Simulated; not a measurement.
Program: an electronic-structure code. Geometries: PBE0-D4/def2-TZVP. ΔE: electronic, gas phase. CCSD(T)/CBS adds triple-zeta CCSD(T) − MP2 to the extrapolated MP2 energy (def2 sets, frozen cores). def2 core potentials past Kr. For In outer-core shells are correlated without core-valence functions, which leaves a few kJ/mol of doubt a bond. One conformer a species, not always the lowest.

`CC[N](C)[InH2]` + `C[NH][AlH2]` → `CC[N](C)[AlH2]` + `C[NH][InH2]`  (substitution at a C–N bond)

`CC[N](C)[InH2]`:

Z-matrix (Å, degrees):
```
C
C 1 1.511
H 1 1.092 2 110.3
H 1 1.094 2 111.4 3 -119.7
H 1 1.094 2 111.4 3 119.7
N 2 1.440 1 114.3 3 -180.0
H 2 1.104 1 108.9 3 57.2
H 2 1.104 1 108.9 3 -57.1
In 6 2.024 2 128.1 1 -0.1
C 6 1.441 2 111.6 1 179.9
H 9 1.707 6 120.6 2 0.0
H 9 1.717 6 109.9 2 180.0
H 10 1.101 6 111.7 2 59.8
H 10 1.101 6 111.7 2 -59.8
H 10 1.092 6 111.1 2 -180.0
```

`C[NH][AlH2]`:

Cartesian coordinates in Å:
```
C 0.057 1.087 0.668
N -0.474 -0.184 0.225
Al 0.187 -1.293 -0.982
H 0.292 1.090 1.740
H -0.635 1.917 0.478
H 0.983 1.309 0.133
H -1.334 -0.419 0.698
H -0.616 -2.628 -1.266
H 1.540 -0.876 -1.694
```

`CC[N](C)[AlH2]`:

Cartesian coordinates in Å:
```
C -0.951 1.542 0.711
C -1.003 0.195 0.027
N 0.291 -0.414 -0.189
C 0.159 -1.696 -0.848
Al 1.905 0.197 0.238
H -1.962 1.936 0.838
H -0.378 2.268 0.128
H -0.491 1.473 1.700
H -1.519 0.301 -0.940
H -1.630 -0.488 0.622
H 1.138 -2.152 -1.009
H -0.444 -2.395 -0.251
H -0.332 -1.596 -1.826
H 3.103 -0.761 -0.161
H 2.114 1.589 0.959
```

`C[NH][InH2]`:

Z-matrix (Å, degrees):
```
C
N 1 1.443
H 1 1.098 2 112.6
H 1 1.093 2 110.1 3 119.2
H 1 1.098 2 112.6 3 -121.6
In 2 2.011 1 128.0 3 -119.2
H 2 1.008 1 112.6 3 60.8
H 6 1.711 2 115.1 1 180.0
H 6 1.713 2 113.8 1 -0.0
```

```json
{"species": "`CC[N](C)[InH2]`", "MP2/CBS(def2) energy (Eh)": "-364.58131"}
{"species": "`C[NH][AlH2]`", "MP2/CBS(def2) energy (Eh)": "-338.33621"}
{"species": "`CC[N](C)[AlH2]`", "MP2/CBS(def2) energy (Eh)": "-416.81277"}
{"species": "`C[NH][InH2]`", "MP2/CBS(def2) energy (Eh)": "-286.10109"}
```

Q: Work out ΔE.

A: ΔE = (-416.81277) + (-286.10109) − (-364.58131) − (-338.33621) = 0.00366 Eh = +2.3 kcal/mol. CCSD(T)/CBS gives +2.0 kcal/mol.

Largest T1 diagnostic among the species: 0.016.

Leaving LDA and LC-ωPBE aside and taking each functional with its dispersion term where it has one, the values, not all of them listed here, spread over 0.7 kcal/mol, from ωB97X-V to B97M-V. In def2-TZVPP, CCSD(T) changes the Hartree–Fock value by +1.1 kcal/mol (the triples alone add +0.2 kcal/mol) and MP2 changes it by +1.4 kcal/mol.

Wall-clock times of runs on species here (9 to 15 atoms): LC-wPBE/def2-TZVPP single point (2 runs), 2.5 to 2.8 s each; PBE0-D4/def2-TZVPP single point (4 runs), 2.5 to 3 s each; wB97X-V/def2-TZVPP single point (4 runs), 6.5 to 9 s each; PBE0-D4/def2-TZVP relaxation (4 runs), 17 to 37 s each; PBE0-D4/def2-TZVP vibrational analysis (4 runs), 86 s to 3.1 min each; CCSD(T)/def2-TZVPP single point (4 runs), 20 s to 8.3 min each. They ran on 2 to 8 threads of Arm Neoverse V2 (where recorded). Some hosts were shared, and the program was a development build.
